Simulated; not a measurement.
Consider the formal exchange of groups at a B–N bond: `NB(N)Cl` + `CCC(C)CO` → `NB(Cl)CO` + `CCC(C)N`.

Gas-phase electronic energies from the program, PBE0-D4/def2-TZVP geometries. CCSD(T)/CBS is the MP2 limit (def2-TZVPP, def2-QZVPP) plus CCSD(T) − MP2 in def2-TZVPP, frozen cores. This one scheme is used for every species. DFT in def2-TZVPP. One conformer a species, not always the lowest.

`NB(N)Cl`:

Z-matrix (Å, degrees):
```
N
B 1 1.404
H 1 1.003 2 121.8
H 1 1.004 2 123.7 3 180.0
N 2 1.404 1 124.6 3 180.0
Cl 2 1.790 1 117.7 3 0.0
H 5 1.003 2 121.8 1 -180.0
H 5 1.004 2 123.7 1 -0.0
```

`CCC(C)CO`:

Cartesian coordinates in Å:
```
C 0.458 2.078 0.431
C 0.106 0.937 -0.509
C 0.076 -0.436 0.154
C -1.062 -0.578 1.154
C -0.018 -1.543 -0.887
O 1.053 -1.557 -1.806
H -0.278 2.197 1.229
H 1.432 1.913 0.901
H 0.510 3.028 -0.107
H 0.827 0.905 -1.331
H -0.873 1.123 -0.968
H 1.026 -0.574 0.694
H -1.061 -1.566 1.622
H -2.029 -0.445 0.658
H -0.995 0.163 1.952
H -0.112 -2.515 -0.381
H -0.923 -1.404 -1.488
H 1.863 -1.727 -1.319
```

`NB(Cl)CO`:

Z-matrix (Å, degrees):
```
C
O 1 1.427
B 1 1.575 2 113.4
H 1 1.098 2 111.5 3 126.5
H 1 1.096 2 106.5 3 -119.6
H 2 0.960 1 108.0 3 -81.2
Cl 3 1.777 1 119.1 2 174.2
N 3 1.383 1 120.8 2 -6.4
H 8 1.005 3 124.3 1 -178.2
H 8 1.007 3 119.7 1 -3.2
```

`CCC(C)N`:

Cartesian coordinates in Å:
```
C -0.581 -1.893 0.148
C 0.444 -0.799 -0.092
C -0.028 0.599 0.312
C 1.079 1.620 0.125
N -1.218 1.070 -0.384
H -1.484 -1.739 -0.449
H -0.184 -2.875 -0.118
H -0.878 -1.930 1.200
H 0.726 -0.777 -1.153
H 1.360 -1.032 0.462
H -0.288 0.567 1.379
H 1.360 1.690 -0.932
H 1.974 1.341 0.686
H 0.750 2.607 0.452
H -1.041 1.117 -1.382
H -1.993 0.432 -0.252
```

```tsv
level	ΔE (kcal/mol)
PBE0-D4	28.9
CCSD/CBS(def2)	29.9
```

(1) What does CCSD(T)/CBS give? (Best estimate.)

Largest T1 diagnostic among the species: 0.011.

Answers

(1) The calculation gave: +29.5 kcal/mol. The listed levels differ from it by -0.6, 0.4 kcal/mol.

From PBE to PBE0 (25 % exact exchange), in def2-TZVPP and without D4, ΔE moves by +1.3 kcal/mol.

CCSD(T)/CBS has its own doubt, a few kJ/mol and more with outer-core shells, so smaller differences from it don't rank the levels.

Wall times of runs on species here (8 to 18 atoms): PBE0-D4/def2-TZVPP single point (4 runs), 1.2 to 3.7 s each on 2 to 4 threads, plus one NVIDIA H100 GPU for one of the runs; CCSD(T)/def2-TZVPP single point (4 runs), 7.5 s to 11 min each on 2 to 4 threads, plus one NVIDIA H100 GPU for 2 of the runs; PBE0-D4/def2-TZVP relaxation (4 runs), 7.5 to 31 s each on 2 to 4 threads, plus one NVIDIA H100 GPU for 2 of the runs; PBE0-D4/def2-TZVP vibrational analysis (2 runs), 43 s to 4 min each on 4 threads. They ran on various AMD EPYC, Arm Neoverse and Intel Xeon processors. The hosts and some GPUs were shared, and the program was a development build.
